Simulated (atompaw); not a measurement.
Building the PAW (atompaw) potential for Fe (LDA (PW92), scalar-relativistic).

iron, PAW, made with atompaw 4.2.0.5 (LDA (PW92), scalar-relativistic). Core [Ar], reference 3d6 4s2 4p0. Waves: 4s (bound): rc 3.00 bohr; 4s channel at 4.25 Ry: rc 2.00 bohr; 4p (bound, empty): rc 3.00 bohr; 4p channel at 0.35 Ry: rc 3.00 bohr; 3d (bound): rc 1.85 bohr; 3d channel at -0.1 Ry: rc 1.85 bohr; 4f channel at -0.15 Ry: rc 3.00 bohr; 4f channel at 2.35 Ry: rc 2.62 bohr. Local part: vpsmatchnc scheme with l = 4 at 0.5 Ry, radius 2.70 bohr. Core correction: smooth core density matched at 2.10 bohr. Augmentation charge: sinc compensation charge, radius 2.45 bohr; PAW radius 3.00 bohr; waves and projectors: custom polynom gramschmidtortho.

Calculated quality:

| Property | Result |
| --- | --- |
| Cutoffs needed | 30 Ry and 50 Ry (the cutoffs (Ry, on a coarse ladder) from which the occupation-weighted sum of valence levels, in a spherical-Bessel basis at the reference potential, stays within 10 and 1 mRy of its value at 400 Ry) |
| Ghost test | no extra level below or beside the all-electron valence levels (s, p, d, f tested) (spherical-Bessel basis up to 400 Ry, 20 bohr box) |
| Lowest eigenvalue of the overlap operator | 0.44 (p channel) |
| Overlap eigenvalues printed by atompaw (projector basis) | 0.154, 0.364, 0.443, 2.94, 3.17, 7.37, 23.2, 2.31e+03 |
| Share of each valence orbital outside the PAW sphere | 4s 42 %, 4p 73 %, 3d 2 % |

Generation and tests took about 5.3 s on one core of a shared server CPU.
